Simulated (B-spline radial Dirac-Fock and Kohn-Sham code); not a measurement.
Level of theory: ΔSCF Dirac-Fock with Breit, self-energy and vacuum polarisation, finite nucleus, configuration average; an atomic code on a B-spline grid. The model has no electron correlation.

Q: Identify the element and charge state from the binding energies below (tabulated ground configuration; the least bound level is included).

| level | binding energy (eV) |
| --- | --- |
| 1s | 172854.1 |
| 2s | 40687.2 |
| 2p3/2 | 31750.3 |
| 3s | 15732.3 |
| 3p1/2 | 15334.0 |
| 3p3/2 | 13209.1 |
| 3d | 12528.7 |

A: Sg⁸⁶⁺: Z = 106 with 20 electrons, [Ar] 3d2. The hydrogen-like estimate √(E/Ry) = 112.7 for the K level lies 6.7 above Z (screening lowers it, relativity raises it); the outermost level, at 12528.7 eV, fixes the charge.

Q: An atom or ion in its tabulated ground configuration has these computed binding energies (the last is its least bound level). Which is it?

| level | binding energy (eV) |
| --- | --- |
| 3s | 3759.5 |
| 3p1/2 | 3474.2 |
| 4p1/2 | 873.5 |
| 4f5/2 | 288.0 |
| 4f7/2 | 283.9 |
| 5p1/2 | 255.2 |
| 5d | 170.3 |

A: Hg¹⁰⁺: Z = 80 with 70 electrons, [Xe] 4f14 5d2.

Q: Identify the element and charge state from the binding energies below (tabulated ground configuration; the least bound level is included).

```tsv
level	binding energy (eV)
K	161519.1
M1	9250.6
M3	6986.6
N4	2060.4
O1	1301.3
O2	1201.7
O4,5	883.6
```

A: Db²⁸⁺: Z = 105 with 77 electrons, [Xe] 4f14 5d9. The hydrogen-like estimate √(E/Ry) = 109.0 for the K level lies 4.0 above Z (screening lowers it, relativity raises it); the outermost level, at 883.6 eV, fixes the charge.

Q: Identify the element and charge state from the binding energies below (tabulated ground configuration; the least bound level is included).

```
level  binding energy (eV)
   1s              11886.0
   3s                228.0
3p1/2                167.8
3p3/2                162.8
3d3/2                60.15
   4s                27.26
   4p                17.30
```

A: As⁺: Z = 33 with 32 electrons, [Ar] 3d10 4s2 4p2. The hydrogen-like estimate √(E/Ry) = 29.6 for the K level lies 3.4 below Z; the outermost level, at 17.30 eV, fixes the charge.
